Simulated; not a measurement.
System: sum formula MgO$_{2}$H$_{2}$ (charge 0, singlet). SMILES: [OH][Mg][OH]

Atoms: Mg1, O2, O3, H4, H5. Bonds: Mg1-O2, Mg1-O3, O2-H4, O3-H5.

Optimised bond lengths (Å) and angles (degrees) at several levels: HF/def2-TZVP with the program; PBE/def2-TZVP with the program; r2SCAN/def2-TZVP with the program; PBE0/def2-TZVP with the program; wB97X-V/def2-TZVP with the program.

```csv
coordinate,HF/def2-TZVP,PBE/def2-TZVP,r2SCAN/def2-TZVP,PBE0/def2-TZVP,wB97X-V/def2-TZVP
Mg1-O2,1.749,1.798,1.757,1.768,1.761
O2-H4,0.930,0.961,0.948,0.948,0.948
O2-Mg1-O3,180.0,175.5,180.0,179.7,180.0
Mg1-O2-H4,179.9,140.4,176.4,154.5,176.8
```
